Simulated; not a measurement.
Species: SbBr (charge 0, triplet). 
Structure (B3LYP-D3(BJ)/def2-TZVP minimum search):
```xyz
2

Sb     0.0000     0.0000    -1.0242
Br     0.0000     0.0000     1.4924
```
Charge 0, spin multiplicity 3.

Basis-set convergence of Hartree-Fock and MP2 correlation energies (hartree) with the program. Conventions: valence correlation only, UHF/UKS for unpaired electrons, spin-orbit terms neglected. The frozen core is the preceding noble-gas configuration, with the filled d and f shells of earlier blocks. In def2 rows, elements after Kr have scalar-relativistic effective core potentials.

```tsv
basis	functions	E(HF)	E(corr, MP2)
def2-SVPD	73	-2811.40905	-0.18270
def2-TZVPPD	113	-2811.72968	-0.23440
def2-QZVPPD	186	-2811.78029	-0.25968
```

**Question.** Extrapolate the correlation energy of the two largest sets (X = 3 and 4) as X^-3.

**Answer.** E(corr) = (64·(-0.25968) - 27·(-0.23440))/37 = -0.2781 Eh, an estimate of the basis-set limit. The largest set recovers 93.4 % of it.
